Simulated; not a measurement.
PBE exchange is replaced step by step with exact exchange (0 % is PBE, 25 % PBE0; no dispersion term), basis def2-SVP. System: [Mn(H2O)(CN)5]- (C5H2MnN5O⁻). Charge -1, multiplicity 4. Geometry: PBE-D4/def2-SVP.

Geometry of the quartet:

```tsv
atom	x (Å)	y (Å)	z (Å)
Mn1	0.014	-0.050	-0.266
O2	0.695	0.852	1.567
H3	0.739	0.039	2.119
H4	-0.148	1.278	1.839
C5	-0.708	-0.914	-1.798
N6	-1.163	-1.454	-2.746
C7	1.857	-0.582	-0.706
N8	2.979	-0.884	-0.915
C9	-1.778	0.556	0.373
N10	-2.739	0.992	0.903
C11	0.240	1.661	-1.211
N12	0.385	2.713	-1.728
C13	-0.169	-1.678	0.875
N14	-0.203	-2.528	1.694
```

At PBE with 35 % exact exchange/def2-SVP, PBE with 50 % exact exchange/def2-SVP the charge -1 quartet is spin-contaminated (final ⟨S²⟩ up to 3.96, 3.75 for a pure state).

HOMO and LUMO are taken over both spins.

| exact exchange (%) | HOMO (eV) | LUMO (eV) | gap (eV) | ⟨S²⟩ |
| --- | --- | --- | --- | --- |
| 0 | -4.03 | -2.07 | 1.95 | 3.798 |
| 5 | -4.35 | -1.84 | 2.51 | 3.808 |
| 10 | -4.66 | -1.59 | 3.07 | 3.819 |
| 15 | -4.96 | -1.33 | 3.63 | 3.831 |
| 25 | -5.57 | -0.79 | 4.78 | 3.859 |
| 50 | -7.06 | -0.15 | 6.91 | 3.963 |

(1) Estimate the row for 35 %.

Results:

(1) 
| exact exchange (%) | HOMO (eV) | LUMO (eV) | gap (eV) | ⟨S²⟩ |
| --- | --- | --- | --- | --- |
| 35 | -6.17 | -0.40 | 5.77 | 3.893 |

Timing: 7 timed runs behind this (inputs of 14 atoms) took 9.5 to 20 s of wall time each (median 14 s), on 2 threads of AMD EPYC 7R13. Of these: PBE-D4/def2-SVP single point, 9.5 s. Launch command: `dft run in.yaml --threads 2 --pin off --events-out ev --progress --plain --max-ram 32768MiB --backend cpu`. The hosts were shared with other jobs. The program was a development build.
